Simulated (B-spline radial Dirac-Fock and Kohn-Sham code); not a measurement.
**Sg³¹⁺: scattering cross sections and density moments**

System: Sg³¹⁺ in the configuration [Xe] 4f14 5d7 (predicted ground configuration).

The computed values come from a radial B-spline solver: Dirac-Fock densities.

* Sum of ⟨r⟩: 19.67 bohr
* Sum of ⟨r²⟩: 8.343 bohr²
* Sum of ⟨1/r⟩: 1002.6 per bohr
* Langevin diamagnetic susceptibility: -6.61 × 10⁻⁶ cm³/mol
* Lamb shielding (α²/3)Σ⟨1/r⟩: 17800 ppm

Coherent scattering is the Thomson cross section weighted by f₀², without anomalous dispersion; incoherent scattering is Klein-Nishina weighted by S. The Lamb formula is the non-relativistic shielding expression. Electron correlation is left out. A dash stands where the photon energy is too low for the impulse approximation behind that column.

| hν (keV) | coherent (b) | incoherent (b) | incoherent per electron (b) |
| --- | --- | --- | --- |
| 1 | 3722 | – | – |
| 5 | 3304 | – | – |
| 8.0478 | 2795 | 4.733 | 0.0631 |
| 10 | 2470 | 6.335 | 0.0845 |
| 17.4793 | 1552 | 11.81 | 0.157 |
| 50 | 412.4 | 23.39 | 0.312 |
| 100 | 140.2 | 27.45 | 0.366 |
| 200 | 43.49 | 26.48 | 0.353 |
